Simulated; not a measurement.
Reactions of C6H12O2, SMILES `CC(C)OCC1CO1`.

Program: an electronic-structure code. Geometries: PBE0-D4/def2-TZVP. ΔE: electronic, gas phase. CBS: MP2 limit from def2 TZ/QZ plus the TZ coupled-cluster correction, frozen cores. This one scheme is used for every species, atoms too. For atomizations the MP2-based limit and the directly extrapolated one differ by several kJ/mol either way, and by 10 to 25 for some Ge, Se and Sn compounds, so smaller differences from it don't rank the levels. No spin–orbit coupling; open shells (•) take unrestricted orbitals. Spin–orbit coupling would lower the free atoms: a little for C, O. Bonds to Br, Ge are less sure, by a few kJ/mol each and by 10 to 20 or more in all where they break to atoms, as the def2 sets lack core-valence functions. Scalar relativity is left out up to krypton. One conformer a species, not always the lowest.

(1) Order these by ΔE at CCSD(T)/CBS, lowest first. (Best estimate.)
A. `CC(C)OCC1CO1` + `CC[NH][GeH3]` → `CC[N]([GeH3])C(C)C` + `OCC1CO1`
B. `CC(C)OCC1CO1` → `[CH2]C1CO1`• + `CC(C)[O]`•
C. `CC(C)OCC1CO1` → 6 C• + 12 H• + 2 O•
D. `CC(C)OCC1CO1` → `OCC1CO1` + `C=CC`
E. `CC(C)OCC1CO1` → `CCC(C)C(=O)OC`
F. `CC(C)OCC1CO1` + HBr → `BrC1CO1` + `COC(C)C`
G. `CC(C)OCC1CO1` + HBr → `CC(C)Br` + `OCC1CO1`

Largest T1 diagnostic: 0.017, for `CC(C)[O]`•.

## Answers

(1) E (-46.5 kcal/mol), G (-7.0 kcal/mol), A (-0.7 kcal/mol), F (+7.3 kcal/mol), D (+17.0 kcal/mol), B (+89.2 kcal/mol), C (+1924.4 kcal/mol).

Wall times of runs on species here (2 to 22 atoms): PBE0-D4/def2-TZVP relaxation (12 runs), 2.5 to 46 s each on 2 to 4 threads, plus one NVIDIA H100 GPU for 4 of the runs; PBE0-D4/def2-TZVP vibrational analysis (9 runs), 3.5 s to 3.2 min each on 2 to 4 threads, plus one NVIDIA H100 GPU for one of the runs. They ran on various AMD EPYC and Arm Neoverse processors (where recorded). Some hosts and some GPUs were shared with other jobs. The program was a development build.
